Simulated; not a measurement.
Input:

```yaml
crystal:
  periodic: [false, false, false]
  atoms:
    - { symbol: Zn, position_ang: [0.0, 0.0, 0.0] }
    - { symbol: O, position_ang: [0.0, 0.0, 2.14] }
    - { symbol: H, position_ang: [-0.9095, -0.2814, 2.4771] }
    - { symbol: O, position_ang: [0.0, 0.0, -1.79] }
    - { symbol: H, position_ang: [0.2547, -0.9174, -2.1271] }
    - { symbol: "N", position_ang: [2.0392, -0.566, 0.7032] }
    - { symbol: H, position_ang: [2.2266, -1.5507, 1.0477] }
    - { symbol: H, position_ang: [2.8209, 0.1498, 0.6929] }
    - { symbol: H, position_ang: [1.2477, -0.3463, 1.8045] }
basis:
  gaussian: { orbitals: def2-SVP }
hamiltonian:
  xc: r2scan
relax:
  f_tol: 0.15
  max_steps: 25
  restrain:
    - { distance: [0, 5], at: 3.13, k: 30.0 }
    - { distance: [8, 1], at: 2.21, k: 30.0 }
    - { distance: [0, 1], at: 1.79, k: 30.0 }
    - { distance: [8, 5], at: 1.06, k: 30.0 }
```

Run as:

```bash
$ dft run input.yaml --threads 4 --pin off --max-ram 5120MiB --backend cpu --events-out ev --progress --plain --runs-dir out
```

Hardware: 4 threads of Arm Neoverse V2, with other jobs on the host.

Q: Roughly how long does this run take, and how much memory?

A: 14 s, with a peak of 0.18 GiB, for 9 ionic steps.
